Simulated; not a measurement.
Coulomb parameter of the 4f shell of the praseodymium ion Pr3+ in the model configuration [Xe] 4f1 6p1, as a second difference U = [E(n + 0.25) + E(n - 0.25) - 2 E(n)] / (0.25)^2 with all orbitals relaxed. "Bare": the charge of the atom changes with n. "Screened": the 6p shell takes up the change at fixed total charge, which measures U(4f,4f) + U(6p,6p) - 2 U(4f,6p). Method: Dirac Kohn-Sham, PBE, spin-unpolarised, spherical densities, finite nucleus; open shells are shared between the two j in proportion to 2j + 1; Fermi nuclear charge, rms radius 4.8919 fm; computed with a radial shooting solver on a logarithmic mesh with Libxc functionals. Estimate both.

Answer. U(bare) = 18.976 eV, U(screened by 6p) = 9.104 eV.

Cost: 5 timed runs behind this needed 0.14 to 0.15 s of wall time each (median 0.15 s), on one thread of Arm Neoverse V2. The hosts were shared with other jobs.
